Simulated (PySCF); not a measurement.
PySCF input (HF/def2-TZVPD):

```python
from pyscf import gto, scf, dft

mol = gto.M(
    atom='''
    Si    0.85940154   -0.21254147    0.82318077
    H     1.90355144   -0.47605547   -0.29003220
    Cl   -0.81971605    0.20303742   -0.66085286
    ''',
    basis='def2-tzvpd',
    charge=-1,
    spin=1,
    verbose=4,
)

mf = scf.UHF(mol).density_fit(auxbasis='def2-universal-jkfit')
mf.conv_tol = 1e-9
mf.max_cycle = 100
mf.max_memory = 1500
mf.kernel()
if not mf.converged:
    mf = mf.newton()
    mf.kernel(mf.make_rdm1())
for _ in range(2):
    mo, _, stable, _ = mf.stability(return_status=True)
    if stable:
        break
    mf.kernel(mf.make_rdm1(mo, mf.mo_occ))
mf.analyze()
```

Output from the end of the SCF to the first line of the population analysis:

```
Extra cycle  E= -749.057098857766  delta_E= -8.64e-12  |g|= 1.26e-06  |ddm|= 4.13e-06
converged SCF energy = -749.057098857766  <S^2> = 0.78282769  2S+1 = 2.0325626
uhf_internal: lowest eigs of H = [0.14399369 0.16365755 0.18918882]
<class 'pyscf.df.df_jk.DFUHF'> wavefunction is stable in the internal stability analysis
**** SCF Summaries ****
Total Energy =                        -749.057098857766050
Nuclear Repulsion Energy =              63.220258798099380
One-electron Energy =                -1170.291315868393667
Two-electron Energy =                  358.013958212528223
Two-electron Coulomb Energy =          406.457991926800446
DFT Exchange-Correlation Energy =      -48.444033714272223
HOMO-LUMO gap [eV] =                     6.952161609165901
**** MO energy ****
                             alpha | beta                alpha | beta
MO #1   energy= -104.603091291171  | -104.602539567981  occ= 1 | 1
MO #2   energy= -68.5790107803919  | -68.5741896486086  occ= 1 | 1
MO #3   energy= -10.3314910998954  | -10.3309414100615  occ= 1 | 1
MO #4   energy= -7.79835474664291  | -7.79770972796135  occ= 1 | 1
MO #5   energy= -7.79784925891711  | -7.79704839962293  occ= 1 | 1
MO #6   energy= -7.79732610999907  | -7.79609641925051  occ= 1 | 1
MO #7   energy= -5.92404752282686  | -5.91833394451746  occ= 1 | 1
MO #8   energy= -4.03485380247808  | -4.02309464707905  occ= 1 | 1
MO #9   energy= -4.02570304773385  | -4.02215114639798  occ= 1 | 1
MO #10  energy= -4.02396041470341  | -4.01192583390101  occ= 1 | 1
MO #11  energy= -0.856441457024978 | -0.851850673598069 occ= 1 | 1
MO #12  energy= -0.453476013795331 | -0.410810547318892 occ= 1 | 1
MO #13  energy= -0.282599265939622 | -0.278881748204057 occ= 1 | 1
MO #14  energy= -0.264215483163026 | -0.248142512081171 occ= 1 | 1
MO #15  energy= -0.249424744768162 | -0.245642658740452 occ= 1 | 1
MO #16  energy= -0.143229227928419 | -0.121555609299321 occ= 1 | 1
MO #17  energy= -0.0674193815786417 | 0.188067847335613  occ= 1 | 0
MO #18  energy= 0.187649782975662  | 0.218452465011015  occ= 0 | 0
MO #19  energy= 0.224225878536521  | 0.224508110614505  occ= 0 | 0
MO #20  energy= 0.224758337641618  | 0.230430601550594  occ= 0 | 0
MO #21  energy= 0.227295778612067  | 0.26515198147869   occ= 0 | 0
MO #22  energy= 0.261904557076342  | 0.268509648792772  occ= 0 | 0
MO #23  energy= 0.293701141647218  | 0.309757137064748  occ= 0 | 0
MO #24  energy= 0.305709583690286  | 0.318727818546668  occ= 0 | 0
MO #25  energy= 0.320614432770439  | 0.321921116483949  occ= 0 | 0
MO #26  energy= 0.335309375561049  | 0.357684278287294  occ= 0 | 0
MO #27  energy= 0.377902408778434  | 0.381612876831677  occ= 0 | 0
MO #28  energy= 0.388894593022891  | 0.400447261281834  occ= 0 | 0
MO #29  energy= 0.40828331476198   | 0.408895701585172  occ= 0 | 0
MO #30  energy= 0.433568081541393  | 0.445382865739428  occ= 0 | 0
MO #31  energy= 0.465414074260402  | 0.469366569172285  occ= 0 | 0
MO #32  energy= 0.47367345091216   | 0.476507477590943  occ= 0 | 0
MO #33  energy= 0.486609063878668  | 0.487772266972922  occ= 0 | 0
MO #34  energy= 0.500699393396928  | 0.51490578192794   occ= 0 | 0
MO #35  energy= 0.510141261090191  | 0.516268717837968  occ= 0 | 0
MO #36  energy= 0.515226511943415  | 0.52823446499632   occ= 0 | 0
MO #37  energy= 0.533005498591489  | 0.581542363543797  occ= 0 | 0
MO #38  energy= 0.58031977082247   | 0.587923906941114  occ= 0 | 0
MO #39  energy= 0.63500446178978   | 0.661904200649219  occ= 0 | 0
MO #40  energy= 0.664936473274951  | 0.674507992173923  occ= 0 | 0
MO #41  energy= 0.665032036703043  | 0.705609567926592  occ= 0 | 0
MO #42  energy= 0.694204275144136  | 0.716993541431088  occ= 0 | 0
MO #43  energy= 0.707055883524583  | 0.729092126564473  occ= 0 | 0
MO #44  energy= 0.724646922973385  | 0.730707922881869  occ= 0 | 0
MO #45  energy= 0.772297310174988  | 0.775815481876009  occ= 0 | 0
MO #46  energy= 0.839479567752598  | 0.856514680989652  occ= 0 | 0
MO #47  energy= 0.872757234209451  | 0.87962922060622   occ= 0 | 0
MO #48  energy= 0.889599528346877  | 0.890722252549144  occ= 0 | 0
MO #49  energy= 0.940855648222211  | 0.947732865568586  occ= 0 | 0
MO #50  energy= 1.00875475456756   | 1.01416514075556   occ= 0 | 0
MO #51  energy= 1.01545864884089   | 1.01861287550646   occ= 0 | 0
MO #52  energy= 1.02349370213263   | 1.02581782584889   occ= 0 | 0
MO #53  energy= 1.03102135096161   | 1.04153491547214   occ= 0 | 0
MO #54  energy= 1.06661658977342   | 1.07123370033599   occ= 0 | 0
MO #55  energy= 1.13083233273271   | 1.1327795962173    occ= 0 | 0
MO #56  energy= 1.42056541554374   | 1.43244772829768   occ= 0 | 0
MO #57  energy= 1.43755317217855   | 1.461602212197     occ= 0 | 0
MO #58  energy= 1.44349490927884   | 1.46365106784842   occ= 0 | 0
MO #59  energy= 1.45287907837342   | 1.46636558474014   occ= 0 | 0
MO #60  energy= 1.48539674205845   | 1.50893567268392   occ= 0 | 0
MO #61  energy= 1.50056034806581   | 1.51399841282807   occ= 0 | 0
MO #62  energy= 1.53165140163167   | 1.55202780625206   occ= 0 | 0
MO #63  energy= 1.53421651288945   | 1.55399839591131   occ= 0 | 0
MO #64  energy= 1.56583120753525   | 1.57103295650014   occ= 0 | 0
MO #65  energy= 1.60035771904249   | 1.61086831766248   occ= 0 | 0
MO #66  energy= 1.62424860042022   | 1.6489478305837    occ= 0 | 0
MO #67  energy= 1.6808683473423    | 1.68879567745921   occ= 0 | 0
MO #68  energy= 1.7054785254685    | 1.70829244749601   occ= 0 | 0
MO #69  energy= 1.7256777713632    | 1.76388256491038   occ= 0 | 0
MO #70  energy= 1.93213169191131   | 1.93608226035981   occ= 0 | 0
MO #71  energy= 2.21940195972021   | 2.22377625311801   occ= 0 | 0
MO #72  energy= 2.3479140454855    | 2.34727997845935   occ= 0 | 0
MO #73  energy= 2.35193386785944   | 2.35707571084312   occ= 0 | 0
MO #74  energy= 2.48611846270443   | 2.48753596857422   occ= 0 | 0
MO #75  energy= 2.49526074908682   | 2.49643923281745   occ= 0 | 0
MO #76  energy= 2.52888731938126   | 2.53063782760625   occ= 0 | 0
MO #77  energy= 2.53831367414574   | 2.53853746363263   occ= 0 | 0
MO #78  energy= 2.56209925459063   | 2.56274232943988   occ= 0 | 0
MO #79  energy= 2.6312763115131    | 2.63314152662923   occ= 0 | 0
MO #80  energy= 2.63147798693547   | 2.63333167242291   occ= 0 | 0
MO #81  energy= 2.65666385019959   | 2.65838126506621   occ= 0 | 0
MO #82  energy= 2.6766436127574    | 2.67784807744519   occ= 0 | 0
MO #83  energy= 2.83824899929681   | 2.83845694848448   occ= 0 | 0
MO #84  energy= 2.84700113812249   | 2.850362464742     occ= 0 | 0
MO #85  energy= 2.87961155102419   | 2.87982240484701   occ= 0 | 0
MO #86  energy= 2.89159125684934   | 2.89577059401133   occ= 0 | 0
MO #87  energy= 2.95092647266283   | 2.95140829384028   occ= 0 | 0
MO #88  energy= 2.98616786079421   | 2.98655722460507   occ= 0 | 0
MO #89  energy= 3.31063236230824   | 3.31150566978244   occ= 0 | 0
MO #90  energy= 3.37664739023781   | 3.37669467234974   occ= 0 | 0
MO #91  energy= 6.83524149934892   | 6.85584745836372   occ= 0 | 0
MO #92  energy= 7.01143401336863   | 7.01319157489812   occ= 0 | 0
MO #93  energy= 7.0873101606903    | 7.0898360351837    occ= 0 | 0
MO #94  energy= 10.5388383950512   | 10.5465958684446   occ= 0 | 0
MO #95  energy= 11.7723771386514   | 11.7744680587207   occ= 0 | 0
MO #96  energy= 11.7838106598412   | 11.7840684057719   occ= 0 | 0
MO #97  energy= 12.0375962704181   | 12.0378780322571   occ= 0 | 0
MO #98  energy= 25.9945859507755   | 25.9953983717723   occ= 0 | 0

To work with the spin densities directly, `use mulliken_meta_spin()` only printing them here.

 ** Mulliken spin pop alpha/beta on meta-lowdin orthogonal AOs **
 ** Mulliken Spin Density (per AO)  **
spin_pop of  0 Si 1s       -0.00000
```
